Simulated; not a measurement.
All-electron atom: Rf in [Rn] 5f14 6d2 7s2.

Calculated with a radial shooting solver on a logarithmic mesh with Libxc functionals: scalar-relativistic Kohn-Sham, LDA (Slater exchange, Perdew-Wang correlation), spin-polarised, spherical densities, finite nucleus; open shells are filled with parallel spins first (spin-orbit coupling, left out, can overturn this in heavy ions); Fermi nuclear charge, rms radius 5.95 fm (estimated from 0.836 A^(1/3) + 0.57 fm); hard spherical wall at 3.5 bohr.

Energy parts (hartree):
| part | energy |
|---|---|
| total | -38441.2419 |
| kinetic | 48066.7903 |
| electron-nucleus | -100012.9011 |
| Hartree | 14080.2346 |
| exchange-correlation | -575.3657 |

Orbitals (lengths in bohr, moments of r in powers of bohr; <r^-3> diverges for s and p1/2):
| orbital | occ. | eigenvalue (hartree) | <r^4> | <r^-3> |
|---|---|---|---|---|
| 1s down | 1 | -5788.713 | 9.885e-08 | - |
| 1s up | 1 | -5788.713 | 9.885e-08 | - |
| 2s up | 1 | -1137.186 | 0.00001265 | - |
| 2s down | 1 | -1137.185 | 0.00001265 | - |
| 2p up | 3 | -896.4528 | 0.00001339 | 81600 |
| 2p down | 3 | -896.4512 | 0.00001339 | 81600 |
| 3s up | 1 | -297.6333 | 0.0004458 | - |
| 3s down | 1 | -297.6327 | 0.0004458 | - |
| 3p up | 3 | -232.5814 | 0.0005954 | 20790 |
| 3p down | 3 | -232.5808 | 0.0005954 | 20790 |
| 3d up | 5 | -186.5517 | 0.0004699 | 2028 |
| 3d down | 5 | -186.5506 | 0.0004699 | 2028 |
| 4s up | 1 | -80.72151 | 0.008509 | - |
| 4s down | 1 | -80.72021 | 0.008509 | - |
| 4p up | 3 | -59.58837 | 0.01278 | 5825 |
| 4p down | 3 | -59.58708 | 0.01278 | 5825 |
| 4d up | 5 | -42.05765 | 0.01560 | 529.6 |
| 4d down | 5 | -42.05617 | 0.01560 | 529.6 |
| 4f up | 7 | -24.78066 | 0.01514 | 123.3 |
| 4f down | 7 | -24.77931 | 0.01514 | 123.3 |
| 5s up | 1 | -18.77322 | 0.1322 | - |
| 5s down | 1 | -18.77040 | 0.1322 | - |
| 5p up | 3 | -11.88338 | 0.2311 | 1566 |
| 5p down | 3 | -11.88083 | 0.2310 | 1566 |
| 5d up | 5 | -5.75046 | 0.4337 | 120.9 |
| 5d down | 5 | -5.74751 | 0.4326 | 121.0 |
| 6s up | 1 | -2.39791 | 3.158 | - |
| 6s down | 1 | -2.37968 | 3.114 | - |
| 6p up | 3 | -0.82541 | 8.323 | 231.5 |
| 6p down | 3 | -0.79268 | 8.203 | 235.3 |
| 5f up | 7 | -0.18708 | 2.319 | 16.09 |
| 5f down | 7 | -0.17629 | 2.241 | 16.24 |
| 6d up | 2 | 0.40914 | 20.58 | 10.84 |
| 6d down | 0 | 0.45259 | 20.56 | 10.95 |
| 7s up | 1 | 0.45343 | 31.54 | - |
| 7s down | 1 | 0.49412 | 31.67 | - |
| 7p up | 0 | 1.12235 | 36.27 | 145.8 |
| 7p down | 0 | 1.15616 | 36.46 | 144.3 |
| 6f up | 0 | 1.47666 | 34.09 | 3.296 |
| 6f down | 0 | 1.51670 | 34.29 | 3.201 |
| 7d up | 0 | 2.18068 | 35.24 | 19.13 |
| 7d down | 0 | 2.21078 | 35.31 | 19.18 |

The highest occupied level is 7s down at 13.446 eV. The configuration is held as typed, so some empty levels lie below it. The pressure on the wall is 398 GPa. The spin density at the nucleus is -27.49 e/bohr^3 (1s -0.34, 2s -1.86, 3s 0.64, 4s 0.62, 5s 0.56, 6s -45.79, 7s 18.69).

Timing: the run behind this took 0.36 s on one thread (processor not recorded).
